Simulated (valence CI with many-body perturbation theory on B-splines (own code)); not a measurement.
E1 transitions of Fm35+

Calculated by configuration interaction combined with many-body perturbation theory (CI+MBPT): five valence electrons over a frozen Dirac-Fock core [Kr] 4d10 4f14, a basis of 9 s, 9 p, 8 d, 6 f, 3 g, 1 h functions for each j, with the one-electron correlation potential Σ1 (screened to all orders), the two-electron term Σ2, the three-electron term Σ3, Breit, model QED; selected single and double excitations, second order for the rest (own B-spline code, finite nucleus).

No measured spectrum was set against this ion. As an estimate, large intervals hold to a few tenths of a per cent, small ones and those within an open d or f shell to about a per cent. The list stops below the first excitations out of the core.

Lines 1 to 17 of 17 in falling wavelength, among levels below 1970000 cm⁻¹, chosen from the strongest by gf and those to the six lowest levels. Wavelengths and rates use the calculated energies. Electric multipoles are in the length gauge, E1 and E2 with the static RPA response of the core. Weak lines are less certain than strong ones. Lines between different terms over intervals too small for the method are left out, as are lines whose strength nearly cancels. The highest levels of a list are the least certain.

Levels are named by their leading jj configuration (3d3/2^4 stands for four electrons in 3d with j = 3/2), which in mixed levels can hold well under half, so a name can repeat and another be missing.

```
λ vac (Å)                       Upper                       Lower   A (s⁻¹)  log gf  Branch %
     4029  (5s^2 5p1/2^2 5d3/2) J=3/2  (5s^2 5p1/2 5p3/2^2) J=1/2  2.42e+02   -5.63       0.0
     1543  (5s^2 5p1/2^2 5d3/2) J=3/2  (5s^2 5p1/2 5p3/2^2) J=5/2  8.19e+04   -3.93       0.0
     1049  (5s^2 5p1/2^2 5d3/2) J=3/2  (5s^2 5p1/2 5p3/2^2) J=3/2  4.68e+03   -5.51       0.0
    359.4  (5s^2 5p1/2^2 5d5/2) J=5/2  (5s^2 5p1/2 5p3/2^2) J=5/2  6.41e+06   -3.13       0.0
    323.9  (5s^2 5p1/2^2 5d5/2) J=5/2  (5s^2 5p1/2 5p3/2^2) J=3/2  5.53e+06   -3.28       0.0
    153.3  (5s 5p1/2^2 5p3/2^2) J=5/2  (5s^2 5p1/2 5p3/2^2) J=5/2  1.06e+10   -0.65       3.9
    146.5  (5s 5p1/2^2 5p3/2^2) J=5/2  (5s^2 5p1/2 5p3/2^2) J=3/2  1.47e+10   -0.55       5.4
    143.4  (5s 5p1/2^2 5p3/2^2) J=1/2  (5s^2 5p1/2 5p3/2^2) J=1/2  3.30e+10   -0.69       6.1
    141.8  (5s 5p1/2^2 5p3/2^2) J=3/2  (5s^2 5p1/2 5p3/2^2) J=1/2  1.75e+07   -3.68       0.0
    134.2  (5s 5p1/2^2 5p3/2^2) J=3/2  (5s^2 5p1/2 5p3/2^2) J=5/2  3.94e+10   -0.37       3.6
    130.2  (5s 5p1/2^2 5p3/2^2) J=1/2  (5s^2 5p1/2 5p3/2^2) J=3/2  1.22e+08   -3.21       0.0
    128.9  (5s 5p1/2^2 5p3/2^2) J=3/2  (5s^2 5p1/2 5p3/2^2) J=3/2  1.23e+10   -0.91       1.1
    95.51  (5s^2 5p1/2^2 5d3/2) J=3/2  (5s^2 5p1/2^2 5p3/2) J=3/2  3.14e+10   -0.77     100.0
    79.33  (5s^2 5p1/2^2 5d5/2) J=5/2  (5s^2 5p1/2^2 5p3/2) J=3/2  3.70e+11    0.32     100.0
    61.19  (5s 5p1/2^2 5p3/2^2) J=5/2  (5s^2 5p1/2^2 5p3/2) J=3/2  2.48e+11   -0.08      90.7
    58.15  (5s 5p1/2^2 5p3/2^2) J=1/2  (5s^2 5p1/2^2 5p3/2) J=3/2  5.09e+11   -0.29      93.9
    57.89  (5s 5p1/2^2 5p3/2^2) J=3/2  (5s^2 5p1/2^2 5p3/2) J=3/2  1.05e+12    0.32      95.3
```

(1) How does gf follow from A for the line at 57.89 Å?

## Answers

(1) gf = 1.4992 × (2J+1)_upper × A / σ², with σ = 1727449 cm⁻¹ and 2J+1 = 4: gf = 2.11.

Timing: the calculation behind this took 2.8 min (wall time) on one thread of Arm Neoverse V1. The host was shared with other jobs, which can slow a run.
